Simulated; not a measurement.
The numbers below are computed, except where a source is named.
Neutral hafnium, configuration [Xe] 4f14 5d2 6s2. Code: a radial shooting solver on a logarithmic mesh with Libxc functionals. Model: scalar-relativistic Kohn-Sham, exchange-only B88, spin-polarised, spherical densities, finite nucleus; open shells are filled with parallel spins first (spin-orbit coupling, left out, can overturn this in heavy ions); Fermi nuclear charge, rms radius 5.347 fm.

Normalised radial functions P(r) = r R(r), r in bohr:

```
   r/bohr * 5p down (the largest magnitude, 0.999, reaches the edge; | marks zero)
0.0006946                             *
0.0008086                             *
0.0009489                             *
 0.001105                             *
 0.001296                             *
 0.001509                             *
 0.001757                             *
 0.002062                             *
   0.0024                             *
 0.002794                             *
 0.003279                             *
 0.003817                             *
  0.00448                             *
 0.005215                             |*
 0.006071                             |*
 0.007124                             |*
 0.008294                             |*
 0.009656                             | *
  0.01133                             | *
  0.01319                             |  *
  0.01548                             |  *
  0.01802                             |   *
  0.02098                             |   *
  0.02462                             |    *
  0.02866                             |     *
  0.03363                             |     *
  0.03916                             |     *
  0.04558                             |     *
  0.05349                             |     *
  0.06227                             |   *
   0.0725                             | *
  0.08508                            *|
  0.09904                         *   |
   0.1162                      *      |
   0.1353                    *        |
   0.1575                    *        |
   0.1848                      *      |
   0.2152                         *   |
   0.2505                             | *
    0.294                             |       *
   0.3422                             |           *
   0.4016                             |             *
   0.4676                             |          *
   0.5443                             |    *
   0.6388                         *   |
   0.7436                *            |
   0.8727        *                    |
    1.016   *                         |
    1.183  *                          |
    1.388    *                        |
    1.616        *                    |
    1.881             *               |
    2.207                   *         |
     2.57                       *     |
    3.016                          *  |
    3.511                           * |
    4.087                            *|
    4.796                             *
    5.583                             *
      6.5                             *
    7.628                             *
     8.88                             *
    10.42                             *
    12.13                             *
```

5p down: eigenvalue -33.994 eV, 3 radial nodes at r = 0.0818, 0.238, 0.596 bohr, <r> = 1.34 bohr, 90 % of the charge inside 1.97 bohr.

Run time: the run behind this took 0.24 s of wall time on one thread (processor not recorded).
